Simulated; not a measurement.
Effect of the nuclear size on neutral tennessine, [Rn] 5f14 6d10 7s2 7p5. All-electron calculation, Dirac Kohn-Sham, exchange-only LDA, spin-unpolarised, spherical densities, finite nucleus; open shells are shared between the two j in proportion to 2j + 1; Fermi nuclear charge, rms radius 6.13 fm. Program: a radial shooting solver on a logarithmic mesh with Libxc functionals. The rms radius is varied about that value; shifts are against it.

rms radius (fm),total energy shift (eV),density at nucleus (e/bohr^3),1s1/2 shift (meV),2s1/2 shift (meV),6s1/2 shift (meV),6p1/2 shift (meV),7s1/2 shift (meV),7p1/2 shift (meV),7p3/2 shift (meV)
4.9644,-1620,6.886e+07,-560000,-127000,-724,-132,-119,-13.8,4.30
5.6325,-690,6.034e+07,-238000,-54100,-308,-56.3,-50.3,-5.91,1.83
6.1289,0,5.524e+07,0.000,0.000,0.000,0.000,0.000,0.000,0.000
6.6253,688,5.091e+07,238000,53800,306,56.3,50.0,5.92,-1.83
7.4405,1810,4.507e+07,626000,142000,804,149,131,15.6,-4.85

Slopes of the eigenvalues against <r^2> in GHz/fm^2, as finite differences over the two radii next to the reference (eigenvalue slopes, not the field-shift constants of lines): 1s1/2 9450000, 2s1/2 2140000, 6s1/2 12200, 6p1/2 2240, 7s1/2 1990, 7p1/2 235, 7p3/2 -72.9.

Cost: 5 timed runs behind this took 0.21 s of wall time each, on one thread (processor not recorded).
